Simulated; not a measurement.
Cu(NH3)(NCS) (CH₃CuN₂S). Total charge 0; singlet. Geometry PBE-D4/def2-SVP.

```xyz
8

Cu   -0.006   -0.035   -0.051
N    -0.216   -1.141   -1.610
H    -0.965   -0.804   -2.235
H    -0.454   -2.117   -1.373
H     0.642   -1.183   -2.182
N     0.189    0.992    1.398
C     0.318    1.682    2.374
S     0.491    2.606    3.680
```

Q: Estimate the orbital energies around the gap (eV) with PBE-D4/def2-TZVP, PBE-D4/def2-TZVPD, r2SCAN-D4/def2-TZVPD, PBE0-D4/def2-SVP, BHLYP-D4/def2-TZVP.

A: 
| orbital | PBE-D4/def2-TZVP | PBE-D4/def2-TZVPD | r2SCAN-D4/def2-TZVPD | PBE0-D4/def2-SVP | BHLYP-D4/def2-TZVP |
| --- | --- | --- | --- | --- | --- |
| HOMO−5 | -6.42 | -6.49 | -6.61 | -7.95 | -10.53 |
| HOMO−4 | -6.27 | -6.31 | -6.43 | -7.91 | -10.10 |
| HOMO−3 | -6.27 | -6.31 | -6.43 | -7.91 | -10.10 |
| HOMO−2 | -5.97 | -6.02 | -6.04 | -7.06 | -8.94 |
| HOMO−1 | -4.55 | -4.69 | -4.86 | -5.33 | -6.55 |
| HOMO | -4.55 | -4.69 | -4.86 | -5.33 | -6.55 |
| LUMO | -2.03 | -2.23 | -1.62 | -0.85 | -0.64 |
| LUMO+1 | 0.14 | -0.79 | -0.43 | 1.59 | 1.71 |
| LUMO+2 | 0.14 | -0.79 | -0.43 | 1.59 | 1.95 |
| LUMO+3 | 0.35 | 0.00 | 0.51 | 1.68 | 1.95 |
| LUMO+4 | 0.42 | 0.09 | 0.80 | 1.94 | 2.28 |
| LUMO+5 | 0.42 | 0.09 | 0.80 | 1.94 | 2.28 |

Wall-clock times with 8 atoms in the input: PBE0-D4/def2-SVP single point, 2.3 s; PBE-D4/def2-TZVP single point, 3.2 s; PBE-D4/def2-TZVPD single point, 3.9 s; BHLYP-D4/def2-TZVP single point, 5.5 s; r2SCAN-D4/def2-TZVPD single point, 7.5 s. They ran on 2 threads of AMD EPYC 7R13. This isn't a like-for-like benchmark. The hosts were shared, so the times are rough. The program was a development build.
